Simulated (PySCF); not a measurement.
Constitutional and geometric isomers with formula C2H6BN. Isolated molecules, 0 K electronic values unless said otherwise. One relaxed conformer stands for each flexible species; it need not be the lowest. Strings in code marks are SMILES.

The numbers are results of B3LYP-D3(BJ)/def2-TZVP (PySCF), not measurements. All candidates: neutral, multiplicity 1. B3LYP has the VWN-RPA correlation part, as in Gaussian. Delta-SCF ions had no search for a lower state. Excitations are Tamm–Dancoff values on a coarser integration grid. The basis has no diffuse functions, so Rydberg states are missing or too high.

vertical ionisation energy (Delta-SCF): 9.59 eV
S1 excitation (TDA): 4.20 eV
HOMO–LUMO gap: 5.06 eV

Which member has these values?
A) `B=NCC`
B) `C=BCN`
C) `[H]/N=C\CB`
D) `[H]/N=C(\B)C`

D, `[H]/N=C(\B)C`. The others give `[H]/N=C\CB`: 9.89 eV, 4.60 eV, 5.42 eV; `B=NCC`: 10.00 eV, 6.46 eV, 7.96 eV; `C=BCN`: 8.63 eV, 3.64 eV, 5.23 eV
